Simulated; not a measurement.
Values are calculated unless marked as measured or tabulated.
Po63+, 21 electrons, occupied as [Ar] 3d2 4p1 (not the ground configuration). Level of theory: scalar-relativistic Kohn-Sham, PW91, spin-unpolarised, spherical densities, finite nucleus; Fermi nuclear charge, rms radius 5.5628 fm (a radial shooting solver on a logarithmic mesh with Libxc functionals).

Unscreened Slater integrals over Kohn-Sham orbitals (hartree). Empty in this configuration: 4s.

\begin{tabular}{lr}
integral & value \\ \hline
F0(4p,4p) & 2.8755 \\
F2(4p,4p) & 1.4770 \\
F0(4p,3d) & 3.6216 \\
F2(4p,3d) & 1.0943 \\
G1(4p,3d) & 0.34903 \\
G3(4p,3d) & 0.35938 \\
F0(4p,3p) & 3.5476 \\
F2(4p,3p) & 1.1736 \\
G0(4p,3p) & 0.32212 \\
G2(4p,3p) & 0.38547 \\
F0(4p,3s) & 3.5402 \\
G1(4p,3s) & 0.33817 \\
F0(4p,4s) & 2.9021 \\
G1(4p,4s) & 1.9386 \\
F0(3d,3d) & 6.3437 \\
F2(3d,3d) & 3.2862 \\
F4(3d,3d) & 2.1277 \\
F0(3d,3p) & 5.8814 \\
F2(3d,3p) & 2.8186 \\
G1(3d,3p) & 2.9770 \\
G3(3d,3p) & 2.0039 \\
F0(3d,3s) & 5.8773 \\
G2(3d,3s) & 2.3653 \\
F0(3d,4s) & 3.6614 \\
G2(3d,4s) & 0.35786 \\
F0(3p,3p) & 5.6195 \\
F2(3p,3p) & 2.8018 \\
F0(3p,3s) & 5.6052 \\
G1(3p,3s) & 3.6453 \\
F0(3p,4s) & 3.5858 \\
G1(3p,4s) & 0.38025 \\
F0(3s,3s) & 5.6045 \\
F0(3s,4s) & 3.5833 \\
G0(3s,4s) & 0.29309 \\
F0(4s,4s) & 2.9320 \\
\end{tabular}

Derived for the open shells (J is the average intra-shell exchange parameter used in DFT+U). 3d: Racah B = F2/49 - 5 F4/441 = 0.04294 hartree, C = 35 F4/441 = 0.1689 hartree, C/B = 3.93, F4/F2 = 0.647, J = (F2 + F4)/14 = 0.3867 hartree. 4p: J = F2/5 = 0.2954 hartree.

Run time: the calculation behind this took 0.12 s (wall time) on one thread of Arm Neoverse N1. The host was shared, so the time is rough.
